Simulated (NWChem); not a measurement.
Isomers of C2H4O2Si, each optimised at PBE0/def2-SVP with NWChem, gas phase unless a solvent is named. Flexible species stand in one conformer each, which need not be the lowest.  Relative energies count from the lowest isomer at each level and are electronic, without zero-point energy, on those geometries.

A: O1C(=O)[SiH2]C1
B: O[Si@@H]1C=CO1
C: C1=CO[SiH2]O1

```tsv
quantity	A	B	C
relative energy, PBE0/def2-SVP (kcal/mol)	36.7	0.0	0.4
relative energy, B3LYP/def2-TZVP (kcal/mol)	45.6	0.0	2.6
relative energy, r2SCAN/def2-TZVP (kcal/mol)	46.8	0.0	4.3
relative energy, CAM-B3LYP/def2-TZVP (kcal/mol)	47.1	0.0	1.9
SMD solvation free energy in water, PBE0/def2-SVP (kcal/mol)	-3.7	-4.8	-1.3
```
